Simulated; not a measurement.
Exchange energies: the exact (Fock) value of the Kohn-Sham orbitals and density-functional approximations, as 100 (|E| - |E exact|)/|E exact|, negative where the magnitude is too small. Species: Po4+ [Hg]; Br33+ [He]; Co4+ [Ar] 3d5; Zn29+ 1s1; Hg+ [Xe] 4f14 5d10 6s1. All-electron calculation, non-relativistic Kohn-Sham, PBE, spin-polarised, spherical densities, point nucleus. Program: a radial shooting solver on a logarithmic mesh with Libxc functionals. Every spin shell is full or empty, so the densities are truly spherical. Functionals are evaluated on that one density, not self-consistently.

functional           Po4+     Br33+      Co4+     Zn29+       Hg+
exact (hartree)  -372.051  -21.6402  -56.6147  -9.36867  -344.931
LDA                 -3.75    -14.21     -6.50    -14.22     -3.78
revPBE              -0.28     -0.58     -0.22     -0.62     -0.24
PW91                +0.02     -1.75     -0.07     -1.79     +0.06
WC                  -0.63     -4.00     -1.23     -4.03     -0.61
B86b                -0.02     -1.10     +0.04     -1.14     +0.02
APBE                +0.22     -0.51     +0.45     -0.55     +0.26
Tao-Mo              -0.85     +0.03     -0.50     +0.01     -0.82
TASK                -1.79     +0.02     -2.64     +0.01     -1.81
MVS                 +0.06     +0.03     -0.06     +0.01     +0.09

Run times: 5 timed runs behind this took 0.08 to 0.42 s of wall time each (median 0.21 s), on one thread (processor not recorded).
